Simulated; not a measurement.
PBE against PBE0 for Ga2H2O2, multiplicity 1. Each level is taken at its own relaxed geometries (where no basis is named, def2-TZVP; correlated levels with the program's default frozen cores; DFT functionals carry a dispersion term only where D3 is named).

The structure compared is the lowest at PBE0 among those that both levels reach and that pass the checks made (modes over 15 cm⁻¹, clear bonding, no singlet with degenerate open orbitals and, where defined, T1 under 0.022 for singlets or 0.03 for open shells and <S²> within 0.1 of the pure value). Its geometry at PBE0:

```xyz
6

O      1.4635     0.4463    -0.0097
Ga    -0.2975     0.4864    -0.0594
O     -1.0424    -1.1347     0.0945
Ga     3.0167    -0.4541     0.1253
H     -1.1391     1.7832    -0.2196
H     -2.0011    -1.1271     0.0688
```
Charge 0, spin multiplicity 1.

```json
[
 {"quantity": "[O][Ga][GaH][OH] (Cs) above [OH][GaH][O][Ga] (Cs) (kcal/mol)", "PBE": "42.7", "PBE0": "50.1", "MP2": "45.3", "PBE − PBE0": "-7.4"},
 {"quantity": "[O]1[GaH][O][GaH]1 (D2h) above [OH][GaH][O][Ga] (Cs) (kcal/mol)", "PBE": "13.6", "PBE0": "14.1", "MP2": "7.2", "PBE − PBE0": "-0.5"},
 {"quantity": "[OH][Ga]([OH])[Ga] (C2v) above [OH][GaH][O][Ga] (Cs) (kcal/mol)", "PBE": "22.7", "PBE0": "24.0", "MP2": "-", "PBE − PBE0": "-1.3"},
 {"quantity": "[O][Ga][O][GaH2] (Cs) above [OH][GaH][O][Ga] (Cs) (kcal/mol)", "PBE": "49.6", "PBE0": "54.7", "MP2": "46.2", "PBE − PBE0": "-5.1"},
 {"quantity": "mean Ga–H bond (Å)", "PBE": "1.563", "PBE0": "1.554", "MP2": "1.544", "PBE − PBE0": "+0.009"},
 {"quantity": "mean O–Ga bond (Å)", "PBE": "1.807", "PBE0": "1.784", "MP2": "1.790", "PBE − PBE0": "+0.023"},
 {"quantity": "mean O–H bond (Å)", "PBE": "0.972", "PBE0": "0.959", "MP2": "0.964", "PBE − PBE0": "+0.013"},
 {"quantity": "highest mode (cm⁻¹)", "PBE": "3732", "PBE0": "3908", "MP2": "3849", "PBE − PBE0": "-176"},
 {"quantity": "harmonic zero-point energy (kcal/mol)", "PBE": "14.33", "PBE0": "14.96", "MP2": "15.04", "PBE − PBE0": "-0.63"}
]
```

A dash: that level gave no like point that passes the checks.

Energy differences are electronic, without zero-point terms. The ab initio and DFT runs are restricted. MP2 started from a stationary point reached with PBE/def2-TZVP. Only some starts were tried; other isomers or loose complexes may lie lower. Modes are matched by rank, not by symmetry. 

PBE0 is itself an approximate functional, so these are differences between two approximations. Differences are taken before rounding.
Bonds are judged by distance (1.2 times the sum of covalent radii, 1.32 for bridging hydrogen, 1.5 where pieces are held stiffly; atoms across a flat four-ring of two O, N, S or halogen bridges, and doubly bridged s-block atoms, are not joined).
